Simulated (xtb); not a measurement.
Cl₄Ga (SMILES [Cl][Ga-]([Cl])([Cl])[Cl]), charge -1, singlet, from a rough starting geometry (GFN-xTB shapes and energies of metal compounds can be far from the true ones).

Input for xtb:
```
$ xtb mol.xyz --gfn 2 --chrg -1 --opt vtight --json

# file mol.xyz
5

Ga     0.00215878     0.02986785     0.00380750
Cl     1.75397184    -0.60952420    -1.21458385
Cl     0.67549271     0.46439705     2.00521115
Cl    -0.97008556     1.69888405    -0.93080290
Cl    -1.42250508    -1.57233303     0.05945923
```

**Question.** What does this run give for the HOMO-LUMO gap, total energy at the end of the optimisation?

**Answer.** 
The HOMO-LUMO gap is 6.27 eV. The total energy at the end of the optimisation comes out as -19.9421 Eh.
